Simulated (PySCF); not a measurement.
[Co(NCS)4]2-: what the settings change

The complex [Co(NCS)4]2- (charge -2) contains Co(II), shell d7. The structure is a PBE0-D3(BJ)/def2-SVP, IEF-PCM water geometry optimised for multiplicity 4; coordination tetrahedral, point group C1, metal–donor distances 1.97 Å.

```
13

Co    0.0000    0.0000    0.0000
N     1.1365    1.1333    1.1340
C     1.8120    1.8130    1.8230
S     2.7395    2.7460    2.7685
N     1.1335   -1.1332   -1.1375
C     1.8137   -1.8120   -1.8227
S     2.7480   -2.7424   -2.7635
N    -1.1372   -1.1349    1.1328
C    -1.8379   -1.7939    1.8167
S    -2.8001   -2.6996    2.7541
N    -1.1355    1.1302   -1.1375
C    -1.8153    1.8281   -1.8035
S    -2.7488    2.7835   -2.7196
```

Method (PySCF 2.14, density fitting): CASSCF(7,5) with orbitals averaged over all microstates of the shell, strongly contracted NEVPT2 on the averaged canonical orbitals; basis x2c-TZVPall on the metal, x2c-SVPall elsewhere; spin-free X2C; IEF-PCM water; spin-orbit coupling by state interaction with the mean-field operator over all roots.

Base run: NEVPT2 ground state 4A2-like, next 4T2-like at 5077, then 4T2-like at 5082 cm⁻¹, 10Dq(CASSCF) 4147, B(CASSCF) 1166, ζ 507 cm⁻¹, D -0.13 cm⁻¹, g 2.238 2.239 2.240, μeff(300 K) 4.43 μB.

**Question.** What happens with orbitals averaged over the highest spin alone?

**Answer.** NEVPT2 ground state 4A2-like, next 4T2-like at 4939, then 4T2-like at 4944 cm⁻¹, 10Dq(CASSCF) 4127, B(CASSCF) 1180, ζ 511 cm⁻¹, D -0.13 cm⁻¹, g 2.247 2.248 2.249, μeff(300 K) 4.46 μB.

NEVPT2 lifts 4T2-like from 4147 to 5082 cm⁻¹; on the d shell alone such lifts tend to overshoot.

Time and hardware: of two timed runs behind this (inputs of 13 atoms), the shorter took 35 s of wall time and the longer 37 s, on one thread of Arm Neoverse V2. The hosts were shared, so the times are rough.
